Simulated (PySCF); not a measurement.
Co(Cp)(CO)2 (C7H5CoO2), SMILES [O+]#[C-]->[Co+]<-[C-]#[O+].c1cc[cH-]c1 (of its parts, which are bonded in the computed structure), neutral, multiplicity 1. Atoms are numbered in the order given.

```xyz
15

Co     0.0929     0.0561     0.1058
C     -0.3781    -1.6369    -0.9949
C     -0.0142    -0.5986    -1.8893
C     -0.9038     0.4959    -1.6368
C     -1.8708     0.1000    -0.6438
C     -1.5349    -1.2085    -0.2333
H      0.1203    -2.6015    -0.8939
H      0.8101    -0.6107    -2.6011
H     -0.8730     1.4657    -2.1351
H     -2.6834     0.7153    -0.2591
H     -2.0415    -1.7964     0.5322
O      1.1239     2.6926     0.6148
C      0.7128     1.6303     0.4188
O      1.4559    -1.1289     2.3460
C      0.9089    -0.6484     1.4485
```
Charge 0, spin multiplicity 1.

The structure is a stationary point at r2SCAN-D4/def2-SVP. The spin state was assumed, not searched. The isomer is the one that the SMILES or the coordinates give; other isomers of the formula were not compared.

Calculation: PBE/def2-SVP (PySCF).

Atomic charges (e):

| atom | meta-Löwdin | IAO | Löwdin |
|---|---|---|---|
| Co1 | 0.63 | 0.67 | -0.30 |
| C2 | -0.18 | -0.23 | 0.00 |
| C3 | -0.20 | -0.25 | -0.03 |
| C4 | -0.18 | -0.22 | 0.00 |
| C5 | -0.20 | -0.25 | -0.03 |
| C6 | -0.19 | -0.23 | -0.01 |
| H7 | 0.13 | 0.16 | 0.04 |
| H8 | 0.13 | 0.16 | 0.04 |
| H9 | 0.13 | 0.16 | 0.04 |
| H10 | 0.13 | 0.16 | 0.04 |
| H11 | 0.13 | 0.16 | 0.04 |
| O12 | -0.20 | -0.22 | 0.02 |
| C13 | 0.04 | 0.07 | 0.07 |
| O14 | -0.20 | -0.22 | 0.02 |
| C15 | 0.04 | 0.07 | 0.07 |
